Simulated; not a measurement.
Gas-phase electronic energies from the program, PBE0-D4/def2-TZVP geometries. CBS: MP2 limit from def2 TZ/QZ plus the TZ coupled-cluster correction, frozen cores. This one scheme is used for every species. DFT in def2-TZVPP. B3LYP here is the variant with VWN-RPA as its local correlation; programs differ in this. Each species was taken in one conformer, which may not be the lowest.

Reaction (ligand exchange at a B–N bond): `BN(B)C` + `C#CS` → `BSC#C` + `BNC`

CCSD(T)/CBS gives +35.8 kJ/mol.

Question: Another level gave +25.1 kJ/mol. Which?
A. LC-ωPBE/def2-TZVPP
B. CCSD/def2-TZVPP
C. r2SCAN/def2-TZVPP
D. B3LYP-D4/def2-TZVPP

Answer: A. LC-ωPBE 25.1, r2SCAN 12.9, CCSD/def2-TZVPP 49.4, B3LYP-D4 44.6 kJ/mol.

Question: What do rigid-rotor, harmonic-oscillator terms from PBE0-D4/def2-TZVP frequencies (298.15 K, 1 bar) make of the CCSD(T)/CBS value? (Best estimate.)

Answer: Computed: ΔZPE = +9.1 kJ/mol, ΔH = +42.7 kJ/mol, ΔS = -18 J/(mol·K), ΔG = +48.0 kJ/mol. Modes under 50 cm⁻¹ make the entropy rough.

Largest T1 diagnostic among the species: 0.014.

From BLYP to BHLYP (50 % exact exchange), in def2-TZVPP and without D4, ΔE moves by +21.7 kJ/mol. In def2-TZVPP, CCSD(T) changes the Hartree–Fock value by −67.5 kJ/mol (the triples alone add −13.5 kJ/mol) and MP2 changes it by −83.8 kJ/mol.

CCSD(T)/CBS has its own doubt, a few kJ/mol and more with outer-core shells, so smaller differences from it don't rank the levels.

Wall-clock times of runs on species here (5 to 11 atoms): PBE0-D4/def2-TZVPP single point (4 runs), 0.85 to 2.7 s each; PBE0-D4/def2-TZVP vibrational analysis (4 runs), 28 s to 1.9 min each. They ran on 2 to 4 threads of various AMD EPYC, Arm Neoverse and Intel Xeon processors (where recorded). Some hosts were shared, and the program was a development build.
